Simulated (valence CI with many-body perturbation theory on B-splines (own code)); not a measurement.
## Rf XCIX: E2, M1, M2 decay

Method: configuration interaction combined with many-body perturbation theory (CI+MBPT): four valence electrons over a frozen Dirac-Fock core [He], a basis of 11 s, 11 p, 10 d, 8 f, 5 g, 2 h functions for each j, with the one-electron correlation potential Σ1 (screened to all orders), the two-electron term Σ2, the three-electron term Σ3, Breit, model QED; selected single and double excitations, second order for the rest, scaled by the run's own slope (own B-spline code, finite nucleus).

No measured spectrum was set against this ion. As an estimate, large intervals hold to a few tenths of a per cent, small ones and those within an open d or f shell to about a per cent. Among the levels kept, up to 1200 cm⁻¹ of a level comes from second order outside the variational space, and about a tenth of that is noise between levels of different J, which matters for small intervals.

Lines 1 to 50 of 115 in falling wavelength, among levels below 36532 eV, chosen from the decays that carry over 1 % of a level's rate. Wavelengths and rates use the calculated energies. Electric multipoles are in the length gauge with retardation, E1 and E2 with the static RPA response of the core. M1 uses the relativistic operator with retardation. S is in atomic units (e²a₀⁴ for E2 and M2, e²a₀⁶ for E3), for M1 in squared Bohr magnetons. Weak lines are less certain than strong ones. Lines between different terms over intervals too small for the method are left out, as are lines whose strength nearly cancels. The highest levels of a list are the least certain.

Levels are named by their leading jj configuration (3d3/2^4 stands for four electrons in 3d with j = 3/2), which in mixed levels can hold well under half, so a name can repeat and another be missing. Letters in brackets count levels of one name in rising energy.

| λ vac (nm) | Upper | Lower | Type | A (s⁻¹) | S (a.u.) |
| --- | --- | --- | --- | --- | --- |
| 0.4171 | (2s 2p1/2 2p3/2 3d5/2) J=5 | (2s 2p1/2 2p3/2 3s) J=3 | E2 | 2.75e+10 | 3.41e-04 |
| 0.1668 | (2s 2p1/2 2p3/2 3p3/2) J=3 [a] | (2s 2p1/2^2 3p3/2) J=2 | M1 | 1.91e+12 | 2.30e+00 |
| 0.1667 | (2s 2p1/2 2p3/2 3d5/2) J=4 [a] | (2s 2p1/2^2 3d5/2) J=3 | M1 | 1.94e+12 | 3.00e+00 |
| 0.1666 | (2s 2p1/2 2p3/2^2) J=2 [a] | (2s 2p1/2^2 2p3/2) J=2 | M1 | 2.57e+12 | 2.20e+00 |
| 0.1660 | (2s^2 2p1/2 2p3/2) J=1 | (2s^2 2p1/2^2) J=0 | M1 | 2.24e+12 | 1.14e+00 |
| 0.1659 | (2s 2p1/2 2p3/2 3d5/2) J=5 | (2s 2p1/2^2 3d5/2) J=3 | E2 | 5.38e+10 | 6.63e-06 |
| 0.1657 | (2s^2 2p1/2 2p3/2) J=2 | (2s^2 2p1/2^2) J=0 | E2 | 5.63e+10 | 3.14e-06 |
| 0.1644 | (2s^2 2p3/2 3p1/2) J=1 | (2s^2 2p1/2 3p1/2) J=0 | M1 | 1.15e+12 | 5.68e-01 |
| 0.1641 | (2s^2 2p3/2^2) J=2 | (2s^2 2p1/2 2p3/2) J=2 | M1 | 1.72e+12 | 1.41e+00 |
| 0.1641 | (2s^2 2p3/2^2) J=2 | (2s^2 2p1/2 2p3/2) J=2 | E2 | 1.03e+11 | 5.47e-06 |
| 0.1638 | (2s^2 2p3/2^2) J=2 | (2s^2 2p1/2 2p3/2) J=1 | M1 | 1.71e+12 | 1.39e+00 |
| 0.1635 | (2s^2 2p3/2 3p3/2) J=1 | (2s^2 2p1/2 3p3/2) J=1 | M1 | 1.45e+12 | 7.06e-01 |
| 0.1635 | (2s^2 2p3/2 3p3/2) J=3 | (2s^2 2p1/2 3p3/2) J=2 | M1 | 1.74e+12 | 1.98e+00 |
| 0.1634 | (2s^2 2p3/2 3d5/2) J=4 | (2s^2 2p1/2 3d5/2) J=3 | M1 | 1.73e+12 | 2.52e+00 |
| 0.1622 | (2s^2 2p3/2 3p1/2) J=2 | (2s^2 2p1/2 3p1/2) J=1 | M1 | 1.74e+12 | 1.38e+00 |
| 0.1618 | (2s^2 2p3/2^2) J=0 | (2s^2 2p1/2 2p3/2) J=2 | E2 | 1.56e+11 | 1.55e-06 |
| 0.1616 | (2s^2 2p3/2^2) J=0 | (2s^2 2p1/2 2p3/2) J=1 | M1 | 3.54e+12 | 5.54e-01 |
| 0.1615 | (2s^2 2p3/2 3p3/2) J=0 | (2s^2 2p1/2 3p3/2) J=1 | M1 | 1.77e+12 | 2.76e-01 |
| 0.1549 | (2s 2p1/2^2 2p3/2) J=2 | (2s^2 2p1/2^2) J=0 | M2 | 1.31e+10 | 5.21e-07 |
| 0.07248 | (2s 2p1/2^2 3p1/2) J=0 | (2s 2p1/2^2 2p3/2) J=1 | M1 | 2.31e+12 | 3.26e-02 |
| 0.07197 | (2s^2 2p3/2 3p1/2) J=2 | (2s^2 2p3/2^2) J=0 | E2 | 3.97e+12 | 3.43e-06 |
| 0.07197 | (2s^2 2p3/2 3p1/2) J=1 | (2s^2 2p3/2^2) J=0 | M1 | 7.64e+11 | 3.17e-02 |
| 0.07189 | (2s^2 2p1/2 3p1/2) J=1 | (2s^2 2p1/2 2p3/2) J=2 | E2 | 1.02e+13 | 5.27e-06 |
| 0.07189 | (2s^2 2p1/2 3p1/2) J=1 | (2s^2 2p1/2 2p3/2) J=2 | M1 | 1.96e+12 | 8.12e-02 |
| 0.07186 | (2s 2p1/2^2 3p1/2) J=0 | (2s 2p1/2^2 2p3/2) J=2 | E2 | 2.05e+13 | 3.50e-06 |
| 0.07184 | (2s^2 2p1/2 3p1/2) J=1 | (2s^2 2p1/2 2p3/2) J=1 | E2 | 1.03e+13 | 5.26e-06 |
| 0.07184 | (2s^2 2p1/2 3p1/2) J=1 | (2s^2 2p1/2 2p3/2) J=1 | M1 | 3.95e+11 | 1.63e-02 |
| 0.07153 | (2s^2 2p3/2 3p1/2) J=2 | (2s^2 2p3/2^2) J=2 | E2 | 1.44e+13 | 1.20e-05 |
| 0.07153 | (2s^2 2p3/2 3p1/2) J=2 | (2s^2 2p3/2^2) J=2 | M1 | 1.17e+12 | 7.96e-02 |
| 0.07152 | (2s^2 2p3/2 3p1/2) J=1 | (2s^2 2p3/2^2) J=2 | E2 | 1.03e+13 | 5.16e-06 |
| 0.07152 | (2s^2 2p3/2 3p1/2) J=1 | (2s^2 2p3/2^2) J=2 | M1 | 1.95e+12 | 7.93e-02 |
| 0.07148 | (2s^2 2p1/2 3p1/2) J=0 | (2s^2 2p1/2 2p3/2) J=2 | E2 | 2.05e+13 | 3.41e-06 |
| 0.07143 | (2s^2 2p1/2 3p1/2) J=0 | (2s^2 2p1/2 2p3/2) J=1 | M1 | 2.28e+12 | 3.08e-02 |
| 0.06425 | (2s 2p1/2 2p3/2 3p3/2) J=4 | (2s 2p1/2 2p3/2^2) J=2 [b] | E2 | 1.00e+12 | 8.82e-07 |
| 0.06413 | (2s 2p1/2^2 3p3/2) J=2 | (2s 2p1/2^2 2p3/2) J=1 | E2 | 3.28e+12 | 1.59e-06 |
| 0.06370 | (2s 2p1/2 2p3/2 3p3/2) J=4 | (2s 2p1/2 2p3/2^2) J=3 | E2 | 7.72e+12 | 6.50e-06 |
| 0.06369 | (2s^2 2p3/2 3p3/2) J=2 | (2s^2 2p3/2^2) J=0 | E2 | 4.73e+12 | 2.21e-06 |
| 0.06368 | (2s 2p1/2 2p3/2 3p3/2) J=3 [a] | (2s 2p1/2 2p3/2^2) J=2 [a] | E2 | 7.65e+12 | 5.01e-06 |
| 0.06366 | (2s 2p1/2 2p3/2 3p3/2) J=0 [b] | (2s 2p1/2 2p3/2^2) J=2 [b] | E2 | 1.36e+13 | 1.27e-06 |
| 0.06365 | (2s 2p1/2^2 3p3/2) J=2 | (2s 2p1/2^2 2p3/2) J=2 | E2 | 8.00e+12 | 3.73e-06 |
| 0.06362 | (2s 2p1/2 2p3/2 3p3/2) J=1 [d] | (2s 2p1/2 2p3/2^2) J=1 [a] | E2 | 6.69e+12 | 1.87e-06 |
| 0.06362 | (2s 2p1/2 2p3/2 3p3/2) J=1 [d] | (2s 2p1/2 2p3/2^2) J=2 [b] | E2 | 7.52e+12 | 2.10e-06 |
| 0.06362 | (2p1/2^2 2p3/2 3p3/2) J=0 | (2p1/2^2 2p3/2^2) J=2 | E2 | 2.17e+13 | 2.02e-06 |
| 0.06360 | (2s^2 2p1/2 3p3/2) J=2 | (2s^2 2p1/2 2p3/2) J=2 | E2 | 8.20e+12 | 3.81e-06 |
| 0.06359 | (2s^2 2p1/2 3p3/2) J=1 | (2s^2 2p1/2 2p3/2) J=2 | E2 | 5.88e+12 | 1.64e-06 |
| 0.06356 | (2s^2 2p1/2 3p3/2) J=2 | (2s^2 2p1/2 2p3/2) J=1 | E2 | 3.55e+12 | 1.64e-06 |
| 0.06355 | (2s^2 2p1/2 3p3/2) J=1 | (2s^2 2p1/2 2p3/2) J=1 | E2 | 5.92e+12 | 1.64e-06 |
| 0.06350 | (2s^2 2p3/2 3p3/2) J=3 | (2s^2 2p3/2^2) J=2 | E2 | 9.43e+12 | 6.09e-06 |
| 0.06350 | (2s^2 2p3/2 3p3/2) J=1 | (2s^2 2p3/2^2) J=2 | E2 | 9.42e+12 | 2.61e-06 |
| 0.06346 | (2s 2p1/2 2p3/2 3p3/2) J=0 [a] | (2s 2p1/2 2p3/2^2) J=2 [a] | E2 | 1.56e+13 | 1.44e-06 |

Run time: the run behind this took 1.7 min (wall time) on one thread of AMD EPYC 7R43 (Zen 3). The host was shared with other jobs, which can slow a run.
